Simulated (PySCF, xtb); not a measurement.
Al(F)3(MeCN) (C₂H₃AlF₃N), SMILES CC#N.[F][Al]([F])[F] (of its parts, which are bonded in the computed structure), neutral, multiplicity 1.

xtb with GFN2-xTB at its own geometry gives an orbital gap of 4.37 eV and a dipole moment of 10.12 D.

Coordinates come from a PBE0-D3(BJ)/def2-SVP optimisation. The structure was generated by enumeration; whether it is a known compound was not checked.

What does PBE/def2-TZVP in PySCF give? (Estimate from the structure and the level; the computed values follow.)

gap 5.48 eV (levels -7.93 and -2.46 eV), dipole 9.64 D.
